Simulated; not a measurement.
Hg(CN)2 (HgC2N2). The state is a triplet with charge 0. Geometry B3LYP-D4/def2-SVP, that of the neutral singlet; atoms count from 1.

```
atom    x (Å)    y (Å)    z (Å)
 Hg1   0.0012   0.0006  -0.0017
  C2   1.4415   0.6529   1.2709
  N3   2.2621   1.0262   2.0032
  C4  -1.4400  -0.6521  -1.2729
  N5  -2.2648  -1.0275  -1.9994
```

In the def2 sets Hg takes a core potential; there is no spin–orbit coupling. At PBE0-D4/def2-TZVP a singlet of charge 0 lies 5.73 eV below the triplet at the same geometry.

(1) Estimate the Mulliken populations from the PBE0/def2-TZVP orbitals of the program.

(2) Where does the spin sit?

(3) And the Mayer bond orders between heavy atoms (over 0.3)?

## Answers

(1) 
```
atom  charge (e)  spin (α − β)  d electrons
 Hg1        0.56          0.28         9.71
  C2       -0.31         -0.05            –
  N3       -0.05          0.07            –
  C4       -0.23          0.81            –
  N5        0.03          0.90            –
```
Mulliken values depend strongly on the basis.

(2) Summed by element: Hg 0.28, C 0.76, N 0.97, of 2 unpaired in all. Largest on single atoms: N5 0.90, C4 0.81, Hg1 0.28.

(3) Hg1–C2 0.91 (2.03 Å); Hg1–C4 1.13 (2.03 Å); C2–N3 2.94 (1.16 Å); C4–N5 2.00 (1.16 Å).
